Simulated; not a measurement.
Fl, configuration [Rn] 5f14 6d10 7s2 7p2 (a chosen configuration; the ground configuration is not known).

Calculated with a radial shooting solver on a logarithmic mesh with Libxc functionals: scalar-relativistic Kohn-Sham, OLYP, spin-unpolarised, spherical densities, finite nucleus; Fermi nuclear charge, rms radius 6.1 fm (estimated from 0.836 A^(1/3) + 0.57 fm).

Energy parts (Ry):
| part | energy |
|---|---|
| total | -98489.4721 |
| kinetic | 132477.6651 |
| electron-nucleus | -264361.9783 |
| Hartree | 34836.6858 |
| exchange-correlation | -1441.8446 |

Orbitals (lengths in bohr, moments of r in powers of bohr; <r^-3> diverges for s and p1/2; r(max) is where P^2 peaks; r(90%) holds 90 % of the orbital's charge):
orbital  occ.  eigenvalue (Ry)  r(90%)  <r^-3>       <r>    r(max)
1s          2        -14832.00  0.0181       -  0.009470  0.005008
2s          2        -3048.136  0.0632       -   0.03979   0.03307
2p          6        -2259.745  0.0669  126700   0.04059   0.03108
3s          2        -820.9409   0.154       -    0.1042   0.09616
3p          6        -611.1635   0.172   33620    0.1145    0.1054
3d         10        -488.6397   0.164    2869    0.1059   0.08755
4s          2        -236.7917   0.318       -    0.2221    0.2133
4p          6        -168.9551   0.361    9843    0.2510    0.2406
4d         10        -122.3775   0.381   794.4    0.2594    0.2435
4f         14        -79.77964   0.373   186.6    0.2456    0.2047
5s          2        -62.65694   0.614       -    0.4367    0.4240
5p          6        -39.94864   0.718    2856    0.5080    0.4886
5d         10        -22.85594   0.821   204.9    0.5714    0.5366
6s          2        -11.98162    1.24       -    0.8818    0.8337
5f         14         -7.29309    1.01   36.00    0.6713    0.5876
6p          6         -5.72545    1.57   599.3     1.104     1.014
6d         10         -1.27399    2.29   26.50     1.536     1.292
7s          2         -1.13415    3.11       -     2.149     1.875
7p          2         -0.21409    5.70   40.42     3.663     2.808

The highest occupied level is 7p at -2.913 eV. The electron density at the nucleus is 4.892e+07 e/bohr^3 (large components only). Summed over all electrons, <r^2> = 94.88 bohr^2, which gives a Langevin (diamagnetic) susceptibility term of -75.1 x 10^-6 cm^3/mol.

Time and hardware: the calculation behind this needed 0.26 s (wall time) on one thread (processor not recorded).
